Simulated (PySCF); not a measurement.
C2H5ClGaN, neutral, multiplicity 1. Atoms are numbered in the order given.

```xyz
10

Ga     0.7234     0.9434     0.0000
H      1.4150     1.1033     1.4074
H      1.4150     1.1033    -1.4074
Cl    -1.4337     1.4489     0.0000
C     -0.4187    -3.6625     0.0000
C      0.0543    -2.2919     0.0000
N      0.4198    -1.1855     0.0000
H     -1.5270    -3.6733     0.0000
H     -0.0540    -4.1924    -0.9021
H     -0.0540    -4.1924     0.9021
```
Charge 0, spin multiplicity 1.

Coordinates come from a PBE-D3(BJ)/def2-SVP optimisation. The structure was generated by enumeration; whether it is a known compound was not checked.

Computed with PBE0/pcSseg-1 (PySCF).

GIAO shieldings, no solvent; atoms alike by connectivity are averaged. δ = σ(ref) − σ: ¹H against TMS (σ = 31.56 ppm); ³⁵Cl against HCl (σ = 945.9 ppm); ¹³C against TMS (σ = 186.3 ppm); ¹⁵N against NH3 (σ = 267.4 ppm), references at their B3LYP-D3(BJ)/def2-TZVP geometries, non-relativistic (without spin–orbit terms, shifts of atoms bonded to Cl or Br come out too high).

Question: Estimate the chemical shifts. (The exact figures need the calculation; the answer reports its results.)

Answer: 
```csv
nucleus,atoms,count,δ (ppm)
¹H,"H2, H3",2,5.09
¹H,"H8, H9, H10",3,2.79
³⁵Cl,Cl4,1,-38.0
¹³C,C6,1,129.8
¹³C,C5,1,5.6
¹⁵N,N7,1,258.6
```
